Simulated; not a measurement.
Valence configurations of the nobelium ion No+ (all share [Rn]). Method: Dirac Kohn-Sham, BLYP, spin-unpolarised, spherical densities, point nucleus; open shells are shared between the two j in proportion to 2j + 1; computed with a radial shooting solver on a logarithmic mesh with Libxc functionals. Energies are relative to 5f14 7s1; eigenvalues in eV.

| valence | E (eV) | e(5f5/2) | e(5f7/2) | e(6d3/2) | e(6d5/2) | e(7p1/2) |
|---|---|---|---|---|---|---|
| 5f14 7s1 | 0.000 | -13.720 | -11.387 | - | - | - |
| 5f13 7s1 7p1 | 10.154 | -21.653 | -19.201 | - | - | -7.942 |
| 5f13 6d1 7p1 | 13.222 | -20.385 | -17.937 | -9.223 | -8.363 | -7.619 |
| 5f14 6d1 | 3.877 | -13.029 | -10.698 | -6.059 | -5.500 | - |
| 5f12 6d2 7p1 | 25.302 | -25.316 | -22.757 | -10.573 | -9.533 | -8.035 |
| 5f14 6d0.5 7s0.5 | 1.928 | -13.348 | -11.016 | -6.225 | -5.645 | - |
| 5f13 7s2 | 4.784 | -19.890 | -17.441 | - | - | - |
| 5f14 7p1 | 4.692 | -15.512 | -13.175 | - | - | -7.085 |
| 5f12 6d2 7s1 | 19.776 | -23.687 | -21.130 | -9.269 | -8.289 | - |
| 5f13 6d1 7s1 | 8.081 | -18.707 | -16.262 | -7.921 | -7.126 | - |

NIST lists [Rn] 5f14 7s1 as the ground configuration; this level of theory agrees among the configurations tried. The energies are those of spherical spin-averaged densities, not of single terms.

Run times: 10 timed runs behind this took 0.23 to 0.28 s of wall time each (median 0.26 s), on one thread (processor not recorded).
